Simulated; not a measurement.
Task: Name a neutral molecule of C, F, Si and H with HOMO energy (PBE/def2-TZVPP) between -6.55 and -6.25 eV and HOMO energy (PBE0/def2-TZVPP) between -7.85 and -7.55 eV (PBE0-D4/def2-TZVP geometry).

Result: `FC1C[SiH2][SiH2]1` (-6.49 eV, -7.67 eV); `F[SiH]1C=C1` (-6.50 eV, -7.76 eV); `CC1=C(F)[SiH2]1` (-6.45 eV, -7.62 eV); `C#CC[SiH2]F` (-6.54 eV, -7.73 eV); `CC1(F)C=C1[SiH3]` (-6.48 eV, -7.85 eV); `C=C=C[SiH](C)F` (-6.44 eV, -7.61 eV). Other molecules can fit too; these were computed, each in one conformer that needn't be the lowest.

Wall times of runs on species here: PBE0-D4/def2-TZVP vibrational analysis (3 runs), 44 s to 2.9 min each. They ran on 2 to 4 threads of Intel Xeon 6975P-C (where recorded). Some shared hosts; development build.
